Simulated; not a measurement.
Reactions of tetramethyltin, C₄H₁₂Sn.

Computed with an electronic-structure code on PBE0-D4/def2-TZVP structures; ΔE is electronic, products minus reactants. CCSD(T)/CBS adds triple-zeta CCSD(T) − MP2 to the extrapolated MP2 energy (def2 sets, frozen cores). This one scheme is used for every species. Double bonds are as drawn, so ΔE can hold a change between cis and trans. DFT in def2-TZVPP. Triplets are unrestricted, without spin–orbit coupling. Elements past krypton have def2 core potentials. For Se, Sn, Zr outer-core shells are correlated without core-valence functions, which leaves a few kJ/mol of doubt a bond. Scalar relativity is left out up to krypton. One conformer a species, not always the lowest. Close contacts that the SMILES don't draw, and that count in the energies: H···Zr 2.60 Å in `CC[N](CC)[Zr]([OH])([Cl])[O]C`.

| reaction | PBE-D4 (kcal/mol) | r2SCAN-D4 (kcal/mol) | HF/CBS(def2) (kcal/mol) | ωB97X-V (kcal/mol) | CCSD(T)/CBS(def2) (kcal/mol) |
| --- | --- | --- | --- | --- | --- |
| `[CH3][Sn]([CH3])([CH3])[CH3]` + `C/N=C\N` → `C/N=C/NC` + `[CH3][SnH]([CH3])[CH3]` | 9.2 | 9.7 | 6.8 | 8.9 | 11.6 |
| `[CH3][Sn]([CH3])([CH3])[CH3]` + `CC[N](CC)[Zr]([OH])([Cl])[O]C` → `CC[N](CC)[Sn]([CH3])([CH3])[CH3]` + `C[O][Zr]([CH3])([OH])[Cl]` | 25.5 | 25.7 | 25.6 | 25.0 | 24.5 |
| `[CH3][Sn]([CH3])([CH3])[CH3]` → `CC` + `[CH3][Sn][CH3]` | 16.8 | 19.5 | 11.5 | 21.0 | 22.7 |
| `[CH3][Sn]([CH3])([CH3])[CH3]` + `N=C(O)CO` → `COCC(=N)O` + `[CH3][SnH]([CH3])[CH3]` | 13.6 | 13.4 | 11.0 | 12.7 | 15.8 |
| `[CH3][Sn]([CH3])([CH3])[CH3]` + `CB(N)S` → `[CH3][SnH]([CH3])[CH3]` + `CCB(N)S` | 7.6 | 7.7 | 6.5 | 7.0 | 8.9 |
| `[CH3][Sn]([CH3])([CH3])[CH3]` + `SBCl` → `CSBCl` + `[CH3][SnH]([CH3])[CH3]` | 6.6 | 7.2 | 6.8 | 7.2 | 9.0 |
| `[CH3][Sn]([CH3])([CH3])[CH3]` + H₂ → `[CH3][SnH]([CH3])[CH3]` + CH₄ | -9.9 | -10.5 | -16.2 | -10.9 | -8.7 |
| `[CH3][Sn]([CH3])([CH3])[CH3]` + `CCNCC` → `CC[N](CC)[Sn]([CH3])([CH3])[CH3]` + CH₄ | -3.7 | -3.7 | 3.3 | -3.3 | -5.1 |
| `[CH3][Sn]([CH3])([CH3])[CH3]` → `[CH3][SnH]([CH3])[CH3]` + `[CH2]` (triplet) | 111.4 | 104.6 | 73.3 | 112.1 | 111.5 |
| `[CH3][Sn]([CH3])([CH3])[CH3]` + `C=CC[Se]C=C` → `C=C[Se][Sn]([CH3])([CH3])[CH3]` + `C=CCC` | -22.3 | -23.0 | -28.2 | -23.5 | -23.6 |

Largest T1 diagnostic: 0.016, for `C[O][Zr]([CH3])([OH])[Cl]`.

Wall times of runs on species here (2 to 28 atoms): PBE-D4/def2-TZVPP single point (22 runs), 0.1 to 19 s each on 2 to 6 threads, plus one NVIDIA H100 GPU for 6 of the runs; r2SCAN-D4/def2-TZVPP single point (22 runs), 0.2 to 19 s each on 2 to 6 threads, plus one NVIDIA H100 GPU for 6 of the runs; PBE0-D4/def2-TZVP relaxation (22 runs), 0.15 s to 6.3 min each on 2 to 6 threads, plus one NVIDIA H100 GPU for 6 of the runs; PBE0-D4/def2-TZVP vibrational analysis (15 runs), 0.15 s to 4 min each on 2 to 4 threads. They ran on various AMD EPYC, Arm Neoverse and Intel Xeon processors (where recorded). Some hosts and some GPUs were shared, so the times are rough. The program was a development build.
